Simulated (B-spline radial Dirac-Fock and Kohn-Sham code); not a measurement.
These are calculated numbers from a radial B-spline solver; the model is Dirac-Fock energy differences between relaxed states, corrected for Breit and QED terms. The model has no electron correlation.

Q: An atom or ion in its tabulated ground configuration has these computed binding energies (the last is its least bound level). Which is it?

```tsv
level	binding energy (eV)
2s	27170.3
2p3/2	22108.7
3s	9763.0
3p1/2	9397.2
3p3/2	8360.7
3d5/2	7611.1
4s	4806.6
```

A: Pu⁶⁴⁺: Z = 94 with 30 electrons, [Ar] 3d10 4s2.

Q: An atom or ion in its tabulated ground configuration has these computed binding energies (the last is its least bound level). Which is it?

```csv
level,binding energy (eV)
K,139742.7
L1,28117.4
M3,6552.8
N2,2925.3
N3,2560.0
N6,1791.8
O1,1526.4
```

A: Es³⁸⁺: Z = 99 with 61 electrons, [Kr] 4d10 4f14 5s1. The hydrogen-like estimate √(E/Ry) = 101.3 for the K level lies 2.3 above Z (screening lowers it, relativity raises it); the outermost level, at 1526.4 eV, points to the charge.

Q: Identify the element and charge state from the binding energies below (tabulated ground configuration; the least bound level is included).

```
level  binding energy (eV)
   1s             126713.9
2p3/2              20239.9
3d5/2               5589.9
4p1/2               3010.0
4p3/2               2701.7
4d5/2               2362.5
   4f               2013.6
```

A: Am⁴²⁺: Z = 95 with 53 electrons, [Kr] 4d10 4f7. The hydrogen-like estimate √(E/Ry) = 96.5 for the K level lies 1.5 above Z (screening lowers it, relativity raises it); the outermost level, at 2013.6 eV, points to the charge.

Q: An atom or ion in its tabulated ground configuration has these computed binding energies (the last is its least bound level). Which is it?

| level | binding energy (eV) |
| --- | --- |
| K | 3614.0 |
| L1 | 386.1 |
| L2 | 303.1 |
| L3 | 300.3 |
| M2 | 23.97 |
| M3 | 23.70 |
| N1 | 4.02 |

A: K: Z = 19 with 19 electrons, [Ar] 4s1. The hydrogen-like estimate √(E/Ry) = 16.3 for the K level lies 2.7 below Z; the outermost level, at 4.02 eV, points to the charge.

Q: An atom or ion in its tabulated ground configuration has these computed binding energies (the last is its least bound level). Which is it?

```tsv
level	binding energy (eV)
L1	9976.5
L2	9482.8
M1	2441.6
M3	2033.0
N2	581.7
N3	537.5
N6,7	210.6
```

A: Er¹¹⁺: Z = 68 with 57 electrons, [Kr] 4d10 4f9 5s2.
